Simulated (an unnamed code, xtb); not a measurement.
Species: C2H6BrGa (charge 0, singlet). SMILES: [CH3][Ga]([CH3])[Br]

Atoms: C1, Ga2, C3, Br4, H5, H6, H7, H8, H9, H10. Bonds: C1-Ga2, C1-H5, C1-H6, C1-H7, Ga2-C3, Ga2-Br4, C3-H8, C3-H9, C3-H10.

Optimised bond lengths (Å) and angles (degrees) at several levels: GFN-FF with xtb; GFN2-xTB with xtb; HF/def2-TZVP with the unnamed code; SVWN5/def2-TZVP with the unnamed code; r2SCAN/def2-TZVP with the unnamed code; B3LYP-D3(BJ)/def2-TZVP with the unnamed code; wB97X-V/def2-TZVP with the unnamed code.

```tsv
coordinate	GFN-FF	GFN2-xTB	HF/def2-TZVP	SVWN5/def2-TZVP	r2SCAN/def2-TZVP	B3LYP-D3(BJ)/def2-TZVP	wB97X-V/def2-TZVP
C1-Ga2	1.974	2.042	1.977	___	1.954	1.969	1.954
C1-H5	1.087	1.091	1.084	___	1.091	1.090	1.092
C1-H6	1.087	1.095	1.085	___	1.092	1.091	1.094
Ga2-C3	1.974	2.042	1.977	___	1.954	1.969	1.954
Ga2-Br4	2.281	2.312	2.344	___	2.322	2.342	2.316
Ga2-C1-H5	110.8	112.1	112.0	___	112.4	112.0	112.5
Ga2-C1-H6	110.1	109.8	109.9	___	109.4	109.3	109.6
```

**Question.** What belongs in the gaps?

**Answer.** 
- C1-Ga2, SVWN5/def2-TZVP: 1.931
- C1-H5, SVWN5/def2-TZVP: 1.099
- C1-H6, SVWN5/def2-TZVP: 1.101
- Ga2-C3, SVWN5/def2-TZVP: 1.931
- Ga2-Br4, SVWN5/def2-TZVP: 2.299
- Ga2-C1-H5, SVWN5/def2-TZVP: 112.6
- Ga2-C1-H6, SVWN5/def2-TZVP: 109.1
